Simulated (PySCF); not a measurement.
C₄H₁₁ClSi₂.
SMILES: `C[Si@H]1C[Si@H](CCl)C1`

The calculation used TDDFT wB97X-D/def2-SVPD, vertical, gas phase, core orbitals frozen in the response in PySCF. Isolated species at its PBE0-D3(BJ)/def2-SVP geometry (one conformer only). Torsions of this conformer, `[CH3:1][Si@H:2]1[CH2:3][Si@H:4]([CH2:5][Cl:6])[CH2:7]1`: C3–Si4–C5–Cl6 -51°.

Computed states:

| state | E (eV) | f |
| --- | --- | --- |
| S1 | 6.71 | 0.0071 |
| S2 | 6.83 | 0.014 |
| S3 | 6.91 | 0.0000 |
| S4 | 7.22 | 0.0019 |
| S5 | 7.41 | 0.0039 |
| S6 | 7.47 | 0.024 |
| S7 | 7.70 | 0.043 |
| S8 | 7.86 | 0.0034 |
| S9 | 7.95 | 0.029 |
| S10 | 8.06 | 0.0012 |

Broadening: Gaussians 0.25 eV wide at half height, area fixed by f = 4.319×10⁻⁹ ∫ε dν̃. The width is an assumption, not a result. The curve ends short of the highest state used, and states not computed would add to its high-energy end.

(1) Give the broadened spectrum and its maxima.

(2) Coming from long wavelengths, where does ε first pass 100 L mol⁻¹ cm⁻¹?

(3) On this curve, what absorbance would a 10⁻⁵ mol/L sample give at 193 nm over a 1 cm path?

Results:

(1) 
```json
{"λ (nm)": "166.2", "ε (L mol⁻¹ cm⁻¹)": "3295"}
{"λ (nm)": "166.7", "ε (L mol⁻¹ cm⁻¹)": "3094"}
{"λ (nm)": "167.3", "ε (L mol⁻¹ cm⁻¹)": "2775"}
{"λ (nm)": "167.8", "ε (L mol⁻¹ cm⁻¹)": "2456"}
{"λ (nm)": "168.3", "ε (L mol⁻¹ cm⁻¹)": "2111"}
{"λ (nm)": "168.9", "ε (L mol⁻¹ cm⁻¹)": "1697"}
{"λ (nm)": "169.4", "ε (L mol⁻¹ cm⁻¹)": "1378"}
{"λ (nm)": "170.0", "ε (L mol⁻¹ cm⁻¹)": "1046"}
{"λ (nm)": "170.5", "ε (L mol⁻¹ cm⁻¹)": "822"}
{"λ (nm)": "171.0", "ε (L mol⁻¹ cm⁻¹)": "643"}
{"λ (nm)": "171.6", "ε (L mol⁻¹ cm⁻¹)": "483"}
{"λ (nm)": "172.1", "ε (L mol⁻¹ cm⁻¹)": "384"}
{"λ (nm)": "172.6", "ε (L mol⁻¹ cm⁻¹)": "311"}
{"λ (nm)": "173.2", "ε (L mol⁻¹ cm⁻¹)": "247"}
{"λ (nm)": "173.7", "ε (L mol⁻¹ cm⁻¹)": "212"}
{"λ (nm)": "174.3", "ε (L mol⁻¹ cm⁻¹)": "188"}
{"λ (nm)": "174.8", "ε (L mol⁻¹ cm⁻¹)": "187"}
{"λ (nm)": "175.3", "ε (L mol⁻¹ cm⁻¹)": "204"}
{"λ (nm)": "175.9", "ε (L mol⁻¹ cm⁻¹)": "256"}
{"λ (nm)": "176.4", "ε (L mol⁻¹ cm⁻¹)": "328"}
{"λ (nm)": "176.9", "ε (L mol⁻¹ cm⁻¹)": "428"}
{"λ (nm)": "177.5", "ε (L mol⁻¹ cm⁻¹)": "586"}
{"λ (nm)": "178.0", "ε (L mol⁻¹ cm⁻¹)": "746"}
{"λ (nm)": "178.5", "ε (L mol⁻¹ cm⁻¹)": "926"}
{"λ (nm)": "179.1", "ε (L mol⁻¹ cm⁻¹)": "1157"}
{"λ (nm)": "179.6", "ε (L mol⁻¹ cm⁻¹)": "1349"}
{"λ (nm)": "180.2", "ε (L mol⁻¹ cm⁻¹)": "1564"}
{"λ (nm)": "180.7", "ε (L mol⁻¹ cm⁻¹)": "1716"}
{"λ (nm)": "181.2", "ε (L mol⁻¹ cm⁻¹)": "1834"}
{"λ (nm)": "181.8", "ε (L mol⁻¹ cm⁻¹)": "1922"}
{"λ (nm)": "182.3", "ε (L mol⁻¹ cm⁻¹)": "1947"}
{"λ (nm)": "182.8", "ε (L mol⁻¹ cm⁻¹)": "1929"}
{"λ (nm)": "183.4", "ε (L mol⁻¹ cm⁻¹)": "1854"}
{"λ (nm)": "183.9", "ε (L mol⁻¹ cm⁻¹)": "1754"}
{"λ (nm)": "184.5", "ε (L mol⁻¹ cm⁻¹)": "1600"}
{"λ (nm)": "185.0", "ε (L mol⁻¹ cm⁻¹)": "1451"}
{"λ (nm)": "185.5", "ε (L mol⁻¹ cm⁻¹)": "1292"}
{"λ (nm)": "186.1", "ε (L mol⁻¹ cm⁻¹)": "1097"}
{"λ (nm)": "186.6", "ε (L mol⁻¹ cm⁻¹)": "937"}
{"λ (nm)": "187.1", "ε (L mol⁻¹ cm⁻¹)": "786"}
{"λ (nm)": "187.7", "ε (L mol⁻¹ cm⁻¹)": "621"}
{"λ (nm)": "188.2", "ε (L mol⁻¹ cm⁻¹)": "499"}
{"λ (nm)": "188.7", "ε (L mol⁻¹ cm⁻¹)": "393"}
{"λ (nm)": "189.3", "ε (L mol⁻¹ cm⁻¹)": "288"}
{"λ (nm)": "189.8", "ε (L mol⁻¹ cm⁻¹)": "217"}
{"λ (nm)": "190.4", "ε (L mol⁻¹ cm⁻¹)": "150"}
{"λ (nm)": "190.9", "ε (L mol⁻¹ cm⁻¹)": "108"}
{"λ (nm)": "191.4", "ε (L mol⁻¹ cm⁻¹)": "76"}
{"λ (nm)": "192.0", "ε (L mol⁻¹ cm⁻¹)": "49"}
{"λ (nm)": "192.5", "ε (L mol⁻¹ cm⁻¹)": "33"}
{"λ (nm)": "193.0", "ε (L mol⁻¹ cm⁻¹)": "21"}
{"λ (nm)": "193.6", "ε (L mol⁻¹ cm⁻¹)": "13"}
{"λ (nm)": "194.1", "ε (L mol⁻¹ cm⁻¹)": "8"}
{"λ (nm)": "194.7", "ε (L mol⁻¹ cm⁻¹)": "4"}
{"λ (nm)": "195.2", "ε (L mol⁻¹ cm⁻¹)": "3"}
{"λ (nm)": "195.7", "ε (L mol⁻¹ cm⁻¹)": "2"}
```

Maxima: 182 nm (6.80 eV), ε about 1900, made up of S1 (27%) and S2 (72%) (ε in L mol⁻¹ cm⁻¹; maxima over ε = 5, shares over 10%). At its high-energy end, 7.46 eV, the curve is still rising (ε about 3300, from S5, S6 and S7).

(2) At about 191 nm (6.49 eV), 0.22 eV below S1.

(3) 193 nm is 6.424 eV, where ε is about 21 L mol⁻¹ cm⁻¹, so A = ε c l ≈ 0.00021 (Beer–Lambert, with the gas-phase spectrum and the assumed width).

All these states lie below the vertical ionisation energy of 9.32 eV (ΔSCF).

Without π bonds the low states are Rydberg-like; a valence basis with one diffuse set may place them up to an eV too high.

Run time: the TDDFT wB97X-D/def2-SVPD run behind this (18 atoms in its input) needed 4.5 min on one thread of Arm Neoverse V2, with a peak memory of 1.3 GiB. The host was shared with other jobs.
